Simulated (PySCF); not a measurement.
## At⁺: interval between two levels

At⁺ [Xe] 4f14 5d10 6s2 6p4 [3P2, M_J = 2] → At⁺ [Xe] 4f14 5d10 6s2 6p3 7s1 [5S2, M_J = 2], as a difference of total energies. Computed with PySCF 2.14 in x2c-SVPall-2c with one added diffuse shell each of s, p type (8s12p7d2f, 93 functions), with the two-component X2C-1e Hamiltonian. Correlated levels: [Kr] 4d10 4f14 frozen; the 22 highest virtual spinors dropped. "Screened" scales the spin-orbit matrix elements by Boettger's factors to mimic the two-electron term; Breit and QED terms are absent.

```tsv
method	interval between two levels (cm⁻¹)
GHF (spin-free)	63595
GMP2 (spin-free)	63752
GHF (screened spin-orbit)	67823
GMP2 (screened spin-orbit)	67331
```

The labels give the starting determinants; with spin-orbit coupling the two ends relaxed to ⟨J²⟩ = 6.01, ⟨L²⟩ = 3.06, ⟨S²⟩ = 1.84 and ⟨J²⟩ = 6.02, ⟨L²⟩ = 1.33, ⟨S²⟩ = 4.51.

The promoted electron is Rydberg-like, and one or two diffuse shells describe it only roughly, which tends to raise the upper state.
